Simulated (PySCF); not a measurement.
A species of formula C6H4N2 has this rotational fingerprint, computed with PBE0/def2-SVPD in PySCF (dipole) on a GFN2-xTB geometry, gas phase:

- Rotational constants: A = 3730, B = 1414, C = 1025 MHz
- Dipole components: |μa| = 0.79 D, |μb| = 1.30 D, |μc| = 0.00 D
- Inertial defect: 0.00 u·Å²
- κ: -0.71

Task: Which structure is it? (One computed conformer of each.)
A. `[CH2:1]=[CH:2]/[C:3]([C:4]#[N:5])=[CH:6]\[C:7]#[N:8]` with C1–C2–C3–C4 0°
B. `CC#CC(C#N)C#N`
C. 3-cyanopyridine, `N#Cc1cccnc1`

Result: A. It is C=C/C(C#N)=C\C#N, an asymmetric top, point group Cs. The candidates at the same level (rigid rotor, commonest isotopes):

| SMILES | A (MHz) | B (MHz) | C (MHz) | μa (D) | μb (D) | μc (D) | Δ (u·Å²) | point group | rotor |
| --- | --- | --- | --- | --- | --- | --- | --- | --- | --- |
| N#Cc1cccnc1 | 5913 | 1596 | 1257 | 3.42 | 2.02 | 0.00 | 0.00 | Cs | asymmetric top |
| CC#CC(C#N)C#N | 2831 | 1353 | 971.5 | 4.36 | 0.01 | 2.29 | -31.89 | – | asymmetric top |
| C=C/C(C#N)=C\C#N | 3730 | 1414 | 1025 | 0.79 | 1.30 | 0.00 | 0.00 | Cs | asymmetric top |

`CC#CC(C#N)C#N` has A 24 % too low; `N#Cc1cccnc1` has A 59 % too high. In the right answer the mirror of this Cs structure is the ab plane, so μc vanishes by symmetry. No structure here is proved a minimum.

Timing: 3 timed runs behind this (TDDFT PBE0/def2-SVPD; inputs of 12 atoms) needed 26 to 63 s of wall time each, on one thread (processor not recorded).
